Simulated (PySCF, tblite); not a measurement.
Parent: `[c:1]1[cH:2][cH:3][cH:4][cH:5][cH:6]1` (doublet state), C6H5.

Structures optimised with GFN2-xTB, isolated species. Open shells are treated by occupation alone. One conformer each, not checked by frequencies here.

```
coordinate of the parent    value
                   C1–C2  1.363 Å
                   C2–C3  1.394 Å
                   C3–C4  1.384 Å
                   C4–C5  1.384 Å
                   C5–C6  1.394 Å
                   C1–C6  1.363 Å
                C2–C1–C6   125.0°
                C1–C2–C3   117.2°
                C2–C3–C4   119.8°
                C3–C4–C5   120.8°
                C4–C5–C6   119.8°
                C1–C6–C5   117.2°
```

Q: How does the shared frame change in `[CH3:1][O:2][c:3]1[cH:4][cH:5][c:6][cH:7][cH:8]1` (doublet state) with C1–O2–C3–C4 180°, C7H7O? Atoms pair as C1 = C6, C2 = C5, C3 = C4, C4 = C3, C5 = C8, C6 = C7 (parent first).

A: 
```
  parent  relative  value in the relative  change
   C1–C2     C6–C5                1.366 Å  +0.003
   C2–C3     C5–C4                1.387 Å  -0.007
   C3–C4     C4–C3                1.397 Å  +0.013
   C4–C5     C3–C8                1.390 Å  +0.006
   C5–C6     C8–C7                1.395 Å  +0.001
   C1–C6     C6–C7                1.361 Å  -0.002
C2–C1–C6  C5–C6–C7                 124.6°    -0.4
C1–C2–C3  C6–C5–C4                 117.4°    +0.2
C2–C3–C4  C5–C4–C3                 120.3°    +0.5
C3–C4–C5  C4–C3–C8                 120.1°    -0.7
C4–C5–C6  C3–C8–C7                 119.6°    -0.2
C1–C6–C5  C6–C7–C8                 118.0°    +0.8
```

Of the parent's bonds, C3–C4 changes most (+0.013 Å). Bonds of the relative outside the shared frame: C1–O2 1.406, O2–C3 1.366 Å. Point group C2v → Cs.

Q: How does the shared frame change in `[CH3:1][O:2][CH2:3][c:4]1[cH:5][cH:6][c:7][cH:8][cH:9]1` (doublet state) with C1–O2–C3–C4 68°, O2–C3–C4–C5 -132°, C8H9O? Atoms pair as C1 = C7, C2 = C6, C3 = C5, C4 = C4, C5 = C9, C6 = C8 (parent first).

A: 
```csv
parent,relative,value in the relative,change
C1–C2,C7–C6,1.363 Å,0.000
C2–C3,C6–C5,1.394 Å,0.000
C3–C4,C5–C4,1.387 Å,+0.003
C4–C5,C4–C9,1.389 Å,+0.005
C5–C6,C9–C8,1.392 Å,-0.002
C1–C6,C7–C8,1.364 Å,+0.001
C2–C1–C6,C6–C7–C8,124.8°,-0.2
C1–C2–C3,C7–C6–C5,117.4°,+0.2
C2–C3–C4,C6–C5–C4,120.2°,+0.4
C3–C4–C5,C5–C4–C9,120.0°,-0.8
C4–C5–C6,C4–C9–C8,120.4°,+0.6
C1–C6–C5,C7–C8–C9,117.3°,+0.1
```

Of the parent's bonds, C4–C5 changes most (+0.005 Å). Bonds of the relative outside the shared frame: C1–O2 1.405, O2–C3 1.410, C3–C4 1.513 Å. Point group C2v → C1.

These are computed values.

Cost: 3 timed runs behind this (inputs of 11 to 18 atoms) took 0.07 to 27 s of wall time each, on one thread of Arm Neoverse V1 (where recorded). Some hosts were shared, so the times are rough.
